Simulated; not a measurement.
Mulliken charges of CH3FO2W, SMILES `[CH3][W](=[O])(=[O])[F]` from PBE/def2-TZVPP (PBE0-D4/def2-TZVP geometry).

| atom | x (Å) | y (Å) | z (Å) | charge (e) |
| --- | --- | --- | --- | --- |
| C1 | -0.914 | -0.272 | 0.550 | -0.463 |
| W2 | 0.828 | 0.257 | -0.498 | 1.028 |
| O3 | 2.074 | -0.600 | 0.275 | -0.336 |
| O4 | 0.611 | -0.394 | -2.051 | -0.336 |
| F5 | 1.070 | 2.101 | -0.487 | -0.273 |
| H6 | -0.830 | 0.063 | 1.588 | 0.124 |
| H7 | -1.059 | -1.354 | 0.544 | 0.133 |
| H8 | -1.780 | 0.200 | 0.078 | 0.124 |

By hand: the dipole of these point charges (1 e Å = 4.8032 D).

Σ q r = (-0.384, 0.003, 0.242) e Å, of length 0.454 e Å = 2.18 D.

How does the dipole of the full density compare? (An estimate is asked.)

The program gave: (-0.471, 0.172, 0.311) e Å, 2.83 D; the point charges give 0.77 times that, at 17° from its direction.

Point charges leave out the atoms' own dipoles, such as those of lone pairs, and Mulliken's split depends on the basis, so the two needn't agree.

Wall times of runs on this molecule (8 atoms): PBE0-D4/def2-TZVPP single point, 1.7 s; PBE0-D4/def2-TZVP relaxation, 13 s; PBE0-D4/def2-TZVP vibrational analysis, 67 s. They ran on 4 threads of Intel Xeon Platinum 8488C. The hosts were shared with other jobs. The program was a development build.
